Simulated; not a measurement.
Calculated with an electronic-structure code (gas phase, PBE0-D4/def2-TZVP geometries, no zero-point term in ΔE). CCSD(T)/CBS adds triple-zeta CCSD(T) − MP2 to the extrapolated MP2 energy (def2 sets, frozen cores). This one scheme is used for every species. DFT in def2-TZVPP. For Br outer-core shells are correlated without core-valence functions, which leaves a few kJ/mol of doubt a bond. Scalar relativity is left out up to krypton. Each species was taken in one conformer, which may not be the lowest.

Reaction (ligand exchange at a Zn–Br bond): `[Cl][Zn][Br]` + CH₃SH → `C[S][Zn][Cl]` + HBr

```csv
species,BLYP energy (Eh)
`[Cl][Zn][Br]`,-4813.98792
CH₃SH,-438.69879
`C[S][Zn][Cl]`,-2677.88315
HBr,-2574.78235
```

(1) Work out ΔE.

(2) What do rigid-rotor, harmonic-oscillator terms from PBE0-D4/def2-TZVP frequencies (298.15 K, 1 bar) make of the CCSD(T)/CBS value? (An estimate is asked.)

Largest T1 diagnostic among the species: 0.013.

## Answers

(1) ΔE = (-2677.88315) + (-2574.78235) − (-4813.98792) − (-438.69879) = 0.02121 Eh = +55.7 kJ/mol. CCSD(T)/CBS gives +63.7 kJ/mol.

(2) The program gave: ΔZPE = -5.1 kJ/mol, ΔH = +60.4 kJ/mol, ΔS = 1 J/(mol·K), ΔG = +60.1 kJ/mol.

The D4 term adds −3.3 kJ/mol with B3LYP and −1.9 kJ/mol with PBE0; it sums over pairs of atoms, weighted by their polarisabilities, and B3LYP, whose exchange is more repulsive, gets the larger term. Leaving LDA and LC-ωPBE aside and taking each functional with its dispersion term where it has one, the values, not all of them listed here, spread over 18.8 kJ/mol, from revPBE-D4 to BHLYP-D4. LDA lies −4.6 kJ/mol from PBE without D4. From r2SCAN to r2SCAN0 (25 % exact exchange), in def2-TZVPP and without D4, ΔE moves by +6.4 kJ/mol.

B3LYP here is the variant with VWN-RPA as its local correlation; programs differ in this.

Wall-clock times of runs on species here (2 to 7 atoms): revPBE-D4/def2-TZVPP single point (4 runs), 0.3 to 1.1 s each; PBE-D4/def2-TZVPP single point (4 runs), 0.4 to 1.4 s each; PBE0-D4/def2-TZVPP single point (4 runs), 0.35 to 2 s each; BHLYP-D4/def2-TZVPP single point (4 runs), 0.4 to 2.3 s each; PBE0-D4/def2-TZVP relaxation (4 runs), 2.5 to 20 s each; PBE0-D4/def2-TZVP vibrational analysis (4 runs), 3.5 to 54 s each. They ran on 2 to 4 threads of various AMD EPYC, Arm Neoverse and Intel Xeon processors. The hosts were shared, and the program was a development build.
